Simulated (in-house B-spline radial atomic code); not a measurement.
Ionising Fm II (Fm+) with different functionals

Computed with a B-spline radial code for spherical atoms: four-component Dirac-Coulomb Hamiltonian, Fermi nucleus of rms radius 5.88517 fm, spin-restricted, spherical fractional occupations for the functionals, and exact exchange of hybrids averaged over the configuration. The ionisation energy is the difference of two self-consistent energies, [Rn] 5f12 7s1 → [Rn] 5f12, without Breit or QED terms; ε is the level of the shell that loses the electron (mean over j).

```json
{"method": "PBE0", "rung": "global hybrid", "ΔSCF (eV)": "12.43", "-ε(7s) (eV)": "10.22"}
{"method": "BHandHLYP", "rung": "global hybrid", "ΔSCF (eV)": "12.50", "-ε(7s) (eV)": "10.99"}
{"method": "HSE06", "rung": "range-separated hybrid", "ΔSCF (eV)": "12.45", "-ε(7s) (eV)": "9.86"}
{"method": "wB97X", "rung": "range-separated hybrid", "ΔSCF (eV)": "12.35", "-ε(7s) (eV)": "12.40"}
```

Among the functionals, which spreads more, the ΔSCF values or the orbital energies?

The orbital energies: ΔSCF values span about 0.16 eV and the orbital energies 2.54 eV; here energy differences depend much less on the functional than eigenvalues do.

How do they compare with the NIST value?

NIST lists 12.4 eV ± 0.4 (semi-empirical, ground level to ground level). Errors run from -0.05 to +0.10 eV; all lie within about twice that uncertainty, so the table can't rank the methods.

Time and hardware: 4 timed runs behind this took 6.8 to 33 s of wall time each, on one thread (processor not recorded).
